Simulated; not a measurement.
Species: At XIX. Configuration: [Kr] 4d10 4f14 5s2 5p5 (the NIST ground configuration). All-electron calculation, scalar-relativistic Kohn-Sham, BLYP, spin-polarised, spherical densities, finite nucleus; open shells are filled with parallel spins first (spin-orbit coupling, left out, can overturn this in heavy ions); Fermi nuclear charge, rms radius 5.5391 fm. Program: a radial shooting solver on a logarithmic mesh with Libxc functionals.

Normalised radial functions P(r) = r R(r), r in bohr:

r,4d down,5s down,5p up
0.001151,0.0001,0.1296,0.0050
0.001319,0.0001,0.1417,0.0063
0.001499,0.0001,0.1538,0.0077
0.001717,0.0002,0.1672,0.0096
0.001952,0.0002,0.1803,0.0118
0.002236,0.0003,0.1945,0.0147
0.002541,0.0005,0.2080,0.0181
0.002911,0.0007,0.2221,0.0225
0.003336,0.0009,0.2356,0.0279
0.003791,0.0013,0.2471,0.0341
0.004343,0.0019,0.2576,0.0422
0.004936,0.0027,0.2650,0.0515
0.005656,0.0038,0.2694,0.0634
0.006479,0.0055,0.2690,0.0777
0.007364,0.0077,0.2632,0.0937
0.008437,0.0110,0.2498,0.1137
0.009589,0.0152,0.2293,0.1357
0.01099,0.0216,0.1979,0.1625
0.01259,0.0304,0.1553,0.1927
0.01431,0.0418,0.1046,0.2241
0.01639,0.0582,0.0396,0.2597
0.01863,0.0791,-0.0310,0.2941
0.02134,0.1085,-0.1135,0.3294
0.02426,0.1448,-0.1941,0.3589
0.02779,0.1946,-0.2768,0.3821
0.03184,0.2582,-0.3478,0.3921
0.03618,0.3321,-0.3945,0.3840
0.04146,0.4264,-0.4119,0.3511
0.04712,0.5295,-0.3885,0.2928
0.05398,0.6511,-0.3141,0.1986
0.06185,0.7783,-0.1869,0.0722
0.07029,0.8928,-0.0253,-0.0702
0.08053,0.9932,0.1728,-0.2330
0.09153,1.0489,0.3572,-0.3779
0.1049,1.0438,0.5128,-0.4959
0.1192,0.9576,0.5832,-0.5459
0.1365,0.7622,0.5432,-0.5088
0.1564,0.4545,0.3696,-0.3650
0.1778,0.0735,0.0988,-0.1393
0.2037,-0.3956,-0.2520,0.1630
0.2315,-0.8501,-0.5669,0.4527
0.2652,-1.2836,-0.7924,0.6928
0.3039,-1.6027,-0.8239,0.7905
0.3454,-1.7561,-0.6410,0.7080
0.3957,-1.7476,-0.2434,0.4303
0.4497,-1.5945,0.2481,0.0294
0.5152,-1.3227,0.7785,-0.4621
0.5903,-0.9990,1.1946,-0.9159
0.6709,-0.7010,1.4012,-1.2199
0.7686,-0.4338,1.3969,-1.3524
0.8736,-0.2479,1.2146,-1.2898
1.001,-0.1204,0.9118,-1.0686
1.138,-0.0532,0.6100,-0.7875
1.303,-0.0190,0.3431,-0.4946
1.493,-0.0056,0.1637,-0.2662
1.697,-0.0015,0.0693,-0.1275
1.944,-0.0003,0.0228,-0.0485
2.21,0.0000,0.0064,-0.0158
2.532,0.0000,0.0013,-0.0038

4d down: eigenvalue -868.80 eV, 1 radial node at r = 0.182 bohr, <r> = 0.403 bohr, 90 % of the charge inside 0.597 bohr. 5s down: eigenvalue -541.31 eV, 4 radial nodes at r = 0.0176, 0.0716, 0.185, 0.422 bohr, <r> = 0.744 bohr, 90 % of the charge inside 1.04 bohr. 5p up: eigenvalue -464.47 eV, 3 radial nodes at r = 0.0661, 0.190, 0.454 bohr, <r> = 0.815 bohr, 90 % of the charge inside 1.15 bohr.

Time and hardware: the run behind this needed 0.27 s of wall time on one thread (processor not recorded).
